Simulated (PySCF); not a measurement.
# C 1s core levels and what the atom is bonded to

Gas-phase molecules, one conformer each, relaxed by PBE0-D3(BJ)/def2-SVP with no frequency check. Core levels by delta-SCF with SCAN, pcX-2 on the ionised atom and pcseg-1 elsewhere, spin-free X2C; energies from the vacuum level.

```tsv
structure (SMILES)	C bonded to	mean electronegativity of these (Pauling)	C 1s (eV)
O[C](O)([GeH3])[GeH3]	2 Ge + 2 O	2.72	292.72
O[C](F)([GeH3])[GeH3]	1 F + 2 Ge + 1 O	2.86	293.46
OCF	1 F + 1 O + 2 H	2.96	?
COC(N)OB(O)O	1 N + 2 O + 1 H	3.03	294.34
CC(C)(N)F	2 C + 1 F + 1 N	3.03	293.59
OC(O)(O[SiH3])[O][GeH3]	4 O	3.44	296.68
OC(F)(F)C[SiH3]	1 C + 2 F + 1 O	3.49	297.19
```

Fit a straight line to the complete rows and predict the core level of C in OCF, bonded to 1 F + 1 O + 2 H.

E = 276.610 + 5.833·χ (6 points, rms 0.32 eV, correlation 0.981). At 2.96 this gives 293.88 eV; the calculation itself gave 295.06 eV, so the fit is off by 1.18.

For scale, for OCF: hardware: 1 thread of Arm Neoverse V1 (aarch64), shared host; wall time 5.5 s, peak memory 0.39 GiB, launched as `OMP_NUM_THREADS=1 python cluster_run.py task.json out`.
